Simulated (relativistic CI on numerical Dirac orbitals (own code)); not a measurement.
## Electric-dipole transitions in Mt⁵²⁺

Computed by Dirac-Coulomb-Breit CI, separate exchange-only KLI orbitals for each configuration, a model potential for QED, unscaled Slater integrals (own radial code, finite nucleus).

CI space (outside the closed core [Ar] 3d10): 4s²4p⁶4d¹⁰4f¹¹, 4s²4p⁶4d⁹4f¹², 4s²4p⁶4d¹⁰4f¹⁰5s, 4s²4p⁶4d⁸4f¹³, 4s²4p⁶4d¹⁰4f⁹5s², 4s²4p⁵4d¹⁰4f¹², 4s²4p⁶4d¹⁰4f¹⁰5p, 4s²4p⁶4d¹⁰4f¹⁰5d, 4s²4p⁴4d¹⁰4f¹³, 4s4p⁶4d¹⁰4f¹², 4s²4p⁵4d⁹4f¹³, 4p⁶4d¹⁰4f¹³, 4s4p⁶4d⁹4f¹³, 4s4p⁵4d¹⁰4f¹³, 4s4p⁶4d¹⁰4f¹¹5s, 4p⁶4d¹⁰4f¹²5s. Levels of other configurations are missing.

```tsv
λ vac (Å)	Lower	Upper	A (s⁻¹)	E lower (eV)	E upper (eV)
24.260	4s²4p⁶4d¹⁰4f¹¹ ⁴I°15/2 [1]	4s²4p⁶4d⁹4f¹² ⁴H13/2 [128]	4.04e+12	0.000	511.056
24.264	4s²4p⁶4d¹⁰4f¹¹ ⁴I°15/2 [1]	4s²4p⁶4d⁹4f¹² ⁴H13/2 [127]	3.46e+12	0.000	510.985
24.284	4s²4p⁶4d¹⁰4f¹¹ ²H°11/2 [3]	4s²4p⁶4d⁹4f¹² ⁴G9/2 [158]	1.46e+12	8.176	518.726
24.365	4s²4p⁶4d¹⁰4f¹¹ ²H°11/2 [3]	4s²4p⁶4d⁹4f¹² ²G9/2 [153]	4.38e+12	8.176	517.048
24.373	4s²4p⁶4d¹⁰4f¹¹ ²P°3/2 [4]	4s²4p⁶4d⁹4f¹² ²P3/2 [155]	1.43e+12	9.386	518.072
24.585	4s²4p⁶4d¹⁰4f¹¹ ²F°7/2 [6]	4s²4p⁶4d⁹4f¹² ²F5/2 [185]	1.84e+12	20.931	525.239
24.637	4s²4p⁶4d¹⁰4f¹¹ ²G°9/2 [2]	4s²4p⁶4d⁹4f¹² ²F7/2 [122]	5.22e+12	5.658	508.901
24.670	4s²4p⁶4d¹⁰4f¹¹ ²F°7/2 [6]	4s²4p⁶4d⁹4f¹² ⁴P5/2 [180]	3.25e+12	20.931	523.508
24.735	4s²4p⁶4d¹⁰4f¹¹ ²D°5/2 [5]	4s²4p⁶4d⁹4f¹² ²P3/2 [155]	4.17e+12	16.822	518.072
24.873	4s²4p⁶4d¹⁰4f¹¹ ²D°5/2 [5]	4s²4p⁶4d⁹4f¹² ²F7/2 [141]	7.93e+11	16.822	515.289
24.991	4s²4p⁶4d¹⁰4f¹¹ ²G°9/2 [2]	4s²4p⁶4d⁹4f¹² ²G9/2 [120]	3.85e+12	5.658	501.776
24.991	4s²4p⁶4d¹⁰4f¹¹ ²F°7/2 [6]	4s²4p⁶4d⁹4f¹² ²G9/2 [153]	5.90e+11	20.931	517.048
25.015	4s²4p⁶4d¹⁰4f¹¹ ²D°5/2 [5]	4s²4p⁶4d⁹4f¹² ²D5/2 [132]	9.41e+11	16.822	512.466
25.080	4s²4p⁶4d¹⁰4f¹¹ ²F°7/2 [6]	4s²4p⁶4d⁹4f¹² ²F7/2 [141]	2.75e+12	20.931	515.289
25.213	4s²4p⁶4d¹⁰4f¹¹ ²P°3/2 [4]	4s²4p⁶4d⁹4f¹² ²P3/2 [118]	2.68e+12	9.386	501.137
25.370	4s²4p⁶4d¹⁰4f¹¹ ²H°11/2 [3]	4s²4p⁶4d⁹4f¹² ²H11/2 [106]	3.19e+12	8.176	496.875
25.394	4s²4p⁶4d¹⁰4f¹¹ ²P°3/2 [4]	4s²4p⁶4d⁹4f¹² ²P1/2 [108]	2.62e+12	9.386	497.619
25.396	4s²4p⁶4d¹⁰4f¹¹ ⁴S°3/2 [12]	4s²4p⁶4d⁹4f¹² ⁴P3/2 [194]	2.24e+12	39.966	528.169
25.437	4s²4p⁶4d¹⁰4f¹¹ ⁴I°15/2 [1]	4s²4p⁶4d⁹4f¹² ⁴I15/2 [82]	2.62e+12	0.000	487.409
25.605	4s²4p⁶4d¹⁰4f¹¹ ⁴F°7/2 [10]	4s²4p⁶4d⁹4f¹² ²F7/2 [175]	1.13e+12	38.999	523.212
25.636	4s²4p⁶4d¹⁰4f¹¹ ⁴G°9/2 [13]	4s²4p⁶4d⁹4f¹² ⁴F9/2 [188]	9.18e+11	42.668	526.310
25.650	4s²4p⁶4d¹⁰4f¹¹ ²I°13/2 [16]	4s²4p⁶4d⁹4f¹² ²I13/2 [197]	1.99e+12	46.094	529.463
25.660	4s²4p⁶4d¹⁰4f¹¹ ⁴I°13/2 [7]	4s²4p⁶4d⁹4f¹² ²I13/2 [139]	8.75e+11	31.527	514.700
25.736	4s²4p⁶4d¹⁰4f¹¹ ²H°9/2 [8]	4s²4p⁶4d⁹4f¹² ⁴G9/2 [158]	9.50e+11	36.980	518.726
25.996	4s²4p⁶4d¹⁰4f¹¹ ²P°3/2 [4]	4s²4p⁶4d⁹4f¹² ²D5/2 [79]	1.43e+12	9.386	486.320
26.027	4s²4p⁶4d¹⁰4f¹¹ ²I°11/2 [17]	4s²4p⁶4d⁹4f¹² ⁴H11/2 [179]	8.42e+11	47.054	523.428
26.030	4s²4p⁶4d¹⁰4f¹¹ ²K°15/2 [11]	4s²4p⁶4d⁹4f¹² ⁴K15/2 [149]	5.81e+11	39.840	516.148
26.092	4s²4p⁶4d¹⁰4f¹¹ ²D°5/2 [5]	4s²4p⁶4d⁹4f¹² ²F7/2 [94]	1.10e+12	16.822	492.009
26.217	4s²4p⁶4d¹⁰4f¹¹ ²G°9/2 [2]	4s²4p⁶4d⁹4f¹² ⁴G11/2 [60]	6.32e+11	5.658	478.572
26.384	4s²4p⁶4d¹⁰4f¹¹ ²F°7/2 [6]	4s²4p⁶4d⁹4f¹² ²G9/2 [92]	5.31e+11	20.931	490.854
```

Terms are leading LS components. Brackets give the number of a level in order of energy, since labels repeat. The list gives strong lines, with weight on those to low levels, without lines whose two gauges differ by over a factor of 2.5, among the lowest 200 of 2710 levels, so that lines to higher ones, which can be the strongest, are missing. Levels whose partners in the same complex of configurations lie outside the list can be far off, and so can their lines. Rates are taken at the computed energies, electric ones in the length gauge.

At this charge energies of transitions that change n are usually good to better than 1 %, and those within a shell (Δn = 0) to a few per cent.

LS names give the leading component of a level, which can be under half, so a name can repeat, a term be missing and a line seem to break the LS rules.

The run behind this took 1.8 s of wall time on one thread (processor not recorded).
